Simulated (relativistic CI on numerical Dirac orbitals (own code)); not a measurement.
Radial Dirac CI calculation of Lr I.

Command:

```sh
python run_levels.py task.json out
```

Input:

```
atom Lr  Z=103  charge=0  electrons=103
nucleus A=266  rms_radius_fm=5.9465
hamiltonian dirac-coulomb  breit=on  qed=on  c_scale=1
orbitals kli  potential=per-configuration
slater_scale 1
correlation none
mixing on
grid step=0.0125 r_max=393.8
scf mixing=0.4 start=green max_iterations=150 tolerance=1e-10 node_fill=0.05
configurations
  [Rn] 5f14 7s2 7p
  [Rn] 5f14 7s2 7d
  [Rn] 5f14 7s2 8s
  [Rn] 5f14 6d2 7s
  [Rn] 5f14 7s 7p2
end
```

Output:

```
SCF 1: [Rn] 5f14 7s2 7p
 iter      energy (Ha)   residual   last orbital (Ha)
    1    -37677.780582   2.39e+00     -0.14286
    2    -37703.449936   1.03e+00     -0.11046
    3    -37706.000131   5.30e-01     -0.11805
    4    -37706.819830   4.97e-02     -0.12622
    5    -37706.829113   1.94e-02     -0.12655
    6    -37706.837884   2.87e-02     -0.12775
    7    -37706.833069   3.44e-03     -0.12716
    8    -37706.834073   1.11e-03     -0.12722
    9    -37706.833920   2.04e-04     -0.12721
   10    -37706.833876   1.59e-06     -0.12721
   11    -37706.833876   1.30e-06     -0.12721
   12    -37706.833876   4.54e-08     -0.12721
   13    -37706.833876   1.85e-08     -0.12721
   14    -37706.833876   5.10e-09     -0.12721
   15    -37706.833876   1.53e-09     -0.12721
   16    -37706.833876   2.45e-11     -0.12721
SCF 2: [Rn] 5f14 7s2 7d
 iter      energy (Ha)   residual   last orbital (Ha)
    1    -37677.836033   2.38e+00     -0.05481
    2    -37703.361114   1.03e+00     -0.04810
    3    -37705.929131   5.23e-01     -0.04723
    4    -37706.732004   4.56e-02     -0.04672
    5    -37706.736913   2.86e-02     -0.04681
    6    -37706.743594   3.14e-03     -0.04691
    7    -37706.745176   4.58e-03     -0.04706
    8    -37706.744040   1.23e-03     -0.04709
    9    -37706.744074   1.16e-03     -0.04709
   10    -37706.744322   1.21e-05     -0.04709
   11    -37706.744322   3.05e-06     -0.04709
   12    -37706.744321   1.28e-07     -0.04709
   13    -37706.744321   1.16e-07     -0.04709
   14    -37706.744321   8.94e-09     -0.04709
   15    -37706.744321   6.86e-10     -0.04709
   16    -37706.744321   3.05e-10     -0.04709
   17    -37706.744321   1.26e-10     -0.04709
   18    -37706.744321   3.68e-11     -0.04709
SCF 3: [Rn] 5f14 7s2 8s
 iter      energy (Ha)   residual   last orbital (Ha)
    1    -37677.845283   2.38e+00     -0.09416
    2    -37703.394949   1.03e+00     -0.07975
    3    -37705.950889   5.27e-01     -0.08009
    4    -37706.764212   4.87e-02     -0.08037
    5    -37706.770624   2.54e-02     -0.07998
    6    -37706.776959   3.38e-03     -0.08014
    7    -37706.776202   3.81e-03     -0.08012
    8    -37706.777265   9.17e-04     -0.08014
    9    -37706.777162   2.80e-04     -0.08013
   10    -37706.777105   1.35e-06     -0.08013
   11    -37706.777106   2.78e-06     -0.08013
   12    -37706.777105   1.55e-08     -0.08013
   13    -37706.777105   1.13e-08     -0.08013
   14    -37706.777105   1.14e-09     -0.08013
   15    -37706.777105   3.97e-10     -0.08013
   16    -37706.777105   6.01e-11     -0.08013
SCF 4: [Rn] 5f14 6d2 7s
 iter      energy (Ha)   residual   last orbital (Ha)
    1    -37676.003105   2.40e+00     -0.42048
    2    -37703.202991   1.00e+00     -0.22056
    3    -37705.735031   5.73e-01     -0.26242
    4    -37706.653173   9.32e-02     -0.26936
    5    -37706.701436   2.54e-02     -0.27582
    6    -37706.698026   1.97e-02     -0.27526
    7    -37706.701777   3.05e-03     -0.27600
    8    -37706.702725   1.75e-03     -0.27612
      ... 9 steps not shown
SCF 5: [Rn] 5f14 7s 7p2
 iter      energy (Ha)   residual   last orbital (Ha)
    1    -37677.891587   2.38e+00     -0.14286
    2    -37703.303070   1.03e+00     -0.11568
    3    -37705.857317   5.27e-01     -0.12840
    4    -37706.673005   5.26e-02     -0.13972
    5    -37706.680548   2.32e-02     -0.13830
    6    -37706.688082   9.59e-03     -0.13908
    7    -37706.685847   3.84e-03     -0.13877
    8    -37706.686947   1.33e-03     -0.13882
    9    -37706.686748   1.43e-04     -0.13879
   10    -37706.686718   2.06e-06     -0.13879
   11    -37706.686719   2.41e-06     -0.13879
   12    -37706.686718   1.70e-08     -0.13879
   13    -37706.686718   1.19e-08     -0.13879
   14    -37706.686718   4.78e-09     -0.13879
   15    -37706.686718   9.35e-10     -0.13879
   16    -37706.686718   1.44e-10     -0.13879
   17    -37706.686718   7.54e-11     -0.13879
orbital energies (Ha): 5f5/2 -0.6260  5f7/2 -0.5301  6s -2.7219  6p1/2 -1.7655  6p3/2 -1.0817  7s -0.2882  7p1/2 -0.1603  7p3/2 -0.1272
configuration averages (Ha): Dirac-Coulomb, Breit, QED
  7s2 7p                      -37706.833876   57.320729   41.202483
  7s2 7d                      -37706.744321   57.320531   41.202580
  7s2 8s                      -37706.777105   57.320608   41.202680
  7s 6d2                      -37706.702473   57.319839   41.201389
  7s 7p2                      -37706.686718   57.320588   41.201844
levels: no., configuration, term, J, E (cm-1), weight
   1 7s2 7p                 2P*  1/2              0.0  1.00
   2 7s2 7p                 2P*  3/2           7677.0  1.00
   3 7s 7p2                 4P   1/2          15802.6  0.54
   4 7s2 8s                 2S   1/2          17586.2  0.78
   5 7s 7p2                 4P   3/2          20341.4  0.69
   6 7s 6d2                 4F   3/2          23583.7  0.98
   7 7s 7p2                 4P   5/2          23694.9  0.37
   8 7s 6d2                 4F   5/2          24189.6  0.97
   9 7s2 7d                 2D   3/2          24468.7  0.97
  10 7s2 7d                 2D   5/2          24923.7  0.80
  11 7s 6d2                 4F   7/2          25105.3  1.00
  12 7s 6d2                 4F   9/2          26510.5  0.99
  13 7s 6d2                 2D   3/2          29533.4  0.54
  14 7s 6d2                 2D   5/2          31595.2  0.63
lowest total energy -37608.333984 Ha
end: converged
```

Against the reference input this run has: SCF tolerance 1e-10. The reference run ends at -37608.333984 Ha with Breit and QED terms. The change (SCF tolerance 1e-10) leaves the energy and the levels as they were.

With so few configurations and no correlation, terms lie too far apart (by 10 to 50 % or more near neutrality), their order can be wrong, and levels of other configurations are missing.
